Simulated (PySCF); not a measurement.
## Dipole response of Fm(81+) (fermium, charge +81)

[Ar] 3d1, 2D determinant. Calculation: PySCF 2.14, in an even-tempered Gaussian basis (16 s from 30 bohr⁻², ratio 2.5; 10 p from 38 bohr⁻², ratio 2.5; 7 d from 38 bohr⁻², ratio 2.5; 4 f from 130 bohr⁻², ratio 2.7; 3 g from 200 bohr⁻², ratio 2.7); no relativity, point nucleus. Coupled (time-dependent) response in atomic units; α is the mean over directions.

| method | mean α (bohr³) | α xx, yy, zz | C₆ (like pair) | S(−4) |
| --- | --- | --- | --- | --- |
| UHF | 0.001765 | 0.001708, 0.001708, 0.001879 | 4.792e-05 | 6.295e-06 |
| PBE0 | 0.001755 | 0.001700, 0.001700, 0.001867 | 4.769e-05 | 6.201e-06 |

S(−4) is the Cauchy moment in α(ω) = α(0) + S(−4) ω² + …

Spin-orbit coupling is absent.

α(iu) at UHF:

| u (hartree) | α(iu) (bohr³) |
| --- | --- |
| 0 | 0.001765 |
| 2.00 | 0.001740 |
| 4.00 | 0.001670 |
| 8.00 | 0.001443 |
| 12.0 | 0.001187 |
| 16.0 | 0.0009632 |
| 20.0 | 0.0007880 |
| 30.0 | 0.0005184 |
| 40.0 | 0.0003838 |
| 60.0 | 0.0002646 |
| 100 | 0.0001830 |

For an ion, C₆ is the dispersion term alone; charge-induced terms of lower order in 1/R come first.

The components differ because the open shell of this determinant is not spherical; for a pure term their mean is the scalar polarisability.

A non-relativistic calculation at this Z misses sizeable relativistic shifts. Spin-orbit coupling, absent here, splits the open shell strongly.
